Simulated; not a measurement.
(1) Predict a relaxed structure of [Cr(NCO)4]2- (CrC4N4O4²⁻), charge -2, quintet, at PBE-D4/def2-SVP.

## Answers

(1) 
Cartesian coordinates in Å:
```
Cr -0.013 0.006 -0.008
N -1.745 0.997 -0.232
C -2.785 1.585 -0.347
O -3.842 2.183 -0.467
N -0.723 -0.857 1.660
C -1.125 -1.375 2.666
O -1.537 -1.902 3.686
N 1.719 -0.981 0.221
C 2.760 -1.565 0.359
O 3.817 -2.157 0.500
N 0.698 0.864 -1.677
C 1.158 1.351 -2.674
O 1.619 1.851 -3.686
```
The metal has 4 neighbours: N 2.01 Å, N 2.01 Å, N 2.01 Å, N 2.01 Å. This is one stationary point.

A multiply charged anion in the gas phase is held together partly by the finite basis. The highest occupied level of the charge -2 quintet lies above zero (up to 3.22 eV). The electron is either unbound and held by the finite basis, or the level is raised by self-interaction error.

Run time: the PBE-D4/def2-SVP relaxation behind this (13 atoms in its input) took 17 s on 4 threads of AMD EPYC 7R43. The host was shared, and the program was a development build.
